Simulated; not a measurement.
The rutherfordium ion Rf+, 103 electrons, occupied as [Rn] 5f14 6d1 7s2.

Calculated with a radial shooting solver on a logarithmic mesh with Libxc functionals: scalar-relativistic Kohn-Sham, r2SCAN, spin-polarised, spherical densities, finite nucleus; open shells are filled with parallel spins first (spin-orbit coupling, left out, can overturn this in heavy ions); meta-GGA in the generalised Kohn-Sham scheme; Fermi nuclear charge, rms radius 5.95 fm (estimated from 0.836 A^(1/3) + 0.57 fm).

Energy parts (eV):
part                       energy
total                 -1046697.51
kinetic                1309241.02
electron-nucleus      -2720832.88
Hartree                 381012.14
exchange-correlation    -16117.78

Orbitals (lengths in bohr, moments of r in powers of bohr; <r^-3> diverges for s and p1/2; r(max) is where P^2 peaks):
orbital  occ.  eigenvalue (eV)      <r^2>    r(max)  <r^-3>
1s down     1        -157817.2  0.0001811  0.006350       -
1s up       1        -157817.2  0.0001811  0.006350       -
2s up       1        -31060.72   0.002659   0.03946       -
2s down     1        -31060.69   0.002659   0.03946       -
2p up       3        -24472.73   0.002577   0.03520   81720
2p down     3        -24472.71   0.002577   0.03520   81720
3s down     1        -8163.571    0.01712    0.1129       -
3s up       1        -8163.567    0.01712    0.1129       -
3p down     3        -6378.792    0.01948    0.1190   20870
3p up       3        -6378.789    0.01948    0.1190   20870
3d up       5        -5115.388    0.01647   0.09809    2027
3d down     5        -5115.380    0.01647   0.09809    2027
4s up       1        -2240.223    0.07708    0.2502       -
4s down     1        -2240.212    0.07708    0.2502       -
4p up       3        -1659.200    0.09362    0.2737    5852
4p down     3        -1659.192    0.09362    0.2737    5852
4d up       5        -1175.284     0.1011    0.2762   530.7
4d down     5        -1175.272     0.1011    0.2762   530.7
4f up       7        -699.5130    0.09411    0.2353   123.2
4f down     7        -699.5024    0.09410    0.2353   123.2
5s up       1        -537.9914     0.3105    0.5064       -
5s down     1        -537.9544     0.3106    0.5064       -
5p up       3        -350.7243     0.4050    0.5701    1540
5p down     3        -350.7010     0.4050    0.5701    1539
5d up       5        -181.3596     0.5383    0.6317   119.6
5d down     5        -181.3473     0.5382    0.6318   119.6
6s up       1         -87.3368      1.467     1.050       -
6s down     1         -87.1481      1.459     1.049       -
6p up       3         -43.0232      2.387     1.282   240.3
6p down     3         -42.5026      2.363     1.278   244.1
5f up       7         -26.4619      1.063    0.7401   16.40
5f down     7         -26.3486      1.052    0.7399   16.48
7s up       1         -12.8649      10.20     2.659       -
7s down     1         -12.2590      10.63     2.694       -
6d up       1          -9.6704      6.892     1.866   7.488
6d down     0          -8.8333      7.003     1.858   7.525

The highest occupied level is 6d up at -9.670 eV. The spin density at the nucleus is 11.14 e/bohr^3 (1s 0.24, 2s -1.50, 3s 0.91, 4s 1.24, 5s 0.74, 6s -31.74, 7s 41.25).

Cost: the run behind this took 0.29 s of wall time on one thread (processor not recorded).
